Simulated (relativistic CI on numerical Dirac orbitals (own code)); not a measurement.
# One change at a time: No XXI

Base calculation: Dirac-Coulomb-Breit CI, orbitals from a KLI potential per configuration, model QED (radiative potential, 1s self-energy scaled to tabulated hydrogen-like ionisation energies), unscaled Slater integrals.

Configuration list (outside the closed core [Xe] 4f14): 5d¹⁰5f²6s², 5d¹⁰5f³6s, 5d¹⁰5f6s²6p, 5d¹⁰5f²6s6p, 5d¹⁰5f6s6p², 5d¹⁰5f²6s6d, 5d¹⁰5f6s²5g, 5d⁹5f³6s², 5d¹⁰5f6s²6d, 5d¹⁰6s²6p6d, 5d¹⁰5f³6d, 5d¹⁰6s²6p², 5d¹⁰6s6p³, 5d¹⁰6s6p²6d, 5d¹⁰6s²6d², 5d¹⁰6s6p6d², 5d¹⁰6s6d³. Double excitations out of closed p, d and f shells are left out; levels of such configurations are missing from the list, as are those of other unlisted configurations, and high levels can miss mixing partners.

The lowest level and the first level of each name with at least 55 % of one term (blank where a level has no safe partner in the second run):

```tsv
Level	Base (cm⁻¹)	Shift (cm⁻¹)
5d¹⁰5f²6s² ³H4	0.0	0.0
5d¹⁰5f²6s² ³F2	12181.7	+256.3
5d¹⁰5f²6s² ³H5	28034.6	+14.0
5d¹⁰5f²6s² ³F3	35650.8	+183.7
5d¹⁰5f²6s² ³P0	47334.1	+1862.0
5d¹⁰5f²6s² ³H6	47872.9	+146.8
5d¹⁰5f²6s² ³P1	64477.5	+1005.4
5d¹⁰5f²6s² ³F4	66363.8	+130.6
5d¹⁰5f²6s² ¹I6	72593.3	+454.8
5d¹⁰5f³6s ⁵I°4	120810.1	+132.7
5d¹⁰5f6s²6p ³G3	122040.4	+42.0
5d¹⁰5f²6s² ¹S0	129616.2	+3096.1
5d¹⁰5f³6s ⁵I°5	130238.4	+164.0
5d¹⁰5f³6s ⁵F°1	144900.1	+1657.7
```

At this charge transitions that keep the count of f electrons are usually good to a few per cent. Terms inside the open d or f shell come out 10 to 20 % too wide with unscaled integrals. Levels that differ in their count of f electrons can be misplaced by several ten thousand cm⁻¹, since the correlation energy of f electrons is missing or only estimated; rates across such gaps can be off by orders of magnitude.

Q: One thing was changed in a second run, which moved the levels as shown. Which?
A. P86 correlation estimate
B. QED terms removed
C. only the first 3 configurations
D. Breit term removed

A: C. Only the first 3 configurations. With fewer configurations the levels that remain lose their mixing partners.

LS names give the leading component of a level, which can be under half, so a name can repeat, a term be missing and a line seem to break the LS rules.

Timing: of two timed runs behind this, the shorter needed 0.39 s of wall time and the longer 2.4 s, on one thread of Arm Neoverse V1. The hosts were shared with other jobs, which can slow a run.
